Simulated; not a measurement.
`Cl[SiH2]N[SiH2]Cl`. Charge 0, multiplicity 1.

```tsv
atom	x (Å)	y (Å)	z (Å)
Cl1	0.612	2.859	0.840
Si2	-0.157	1.462	-0.463
N3	-0.557	-0.008	0.324
Si4	0.356	-1.459	0.347
Cl5	-0.362	-2.852	-0.988
H6	-1.367	2.076	-1.050
H7	0.888	1.170	-1.465
H8	-1.431	-0.021	0.833
H9	0.278	-2.094	1.680
H10	1.739	-1.132	-0.057
```

(1) List the harmonic frequencies (cm⁻¹, unscaled) at PBE0-D4/def2-TZVP. (Estimate.)

(2) Is this a minimum?

(3) Give the ideal-gas thermochemistry at 298.15 K and 1 bar (rigid rotor, harmonic oscillator; point group C2, symmetry number 2).

(4) And at 400, 500, 600, 800 and 1000 K?

(5) Rotational constants (cm⁻¹)?

## Answers

(1) The program gave: 31, 32, 151, 203, 256, 414, 522, 539, 567, 608, 710, 760, 846, 875, 904, 934, 949, 971, 1210, 2256, 2259, 2269, 2276, 3601.

(2) Yes, all 24 modes are real.

(3) Zero-point energy 144.4 kJ/mol; H(298) − E = 167.4 kJ/mol; entropy 380.3 J/(mol·K), of which translation 171.0, rotation 115.9, vibration 93.4; G(298) − E = 54.0 kJ/mol. Modes under 100 cm⁻¹ are hindered rotations or soft bends, so the harmonic entropy is rough.

(4) 
| T (K) | H − E (kJ/mol) | S (J/mol/K) | G − E (kJ/mol) |
| --- | --- | --- | --- |
| 400 | 180.5 | 417.9 | 13.3 |
| 500 | 195.2 | 450.6 | -30.1 |
| 600 | 211.3 | 479.9 | -76.7 |
| 800 | 246.3 | 530.2 | -177.8 |
| 1000 | 284.3 | 572.5 | -288.2 |

(5) 0.2367, 0.02203, 0.02094.

Wall-clock times of runs on this molecule (10 atoms): PBE0-D4/def2-TZVP relaxation, 33 s; PBE0-D4/def2-TZVP vibrational analysis, 2.6 min. They ran on 4 threads of Arm Neoverse V2. The hosts were shared, and the program was a development build.
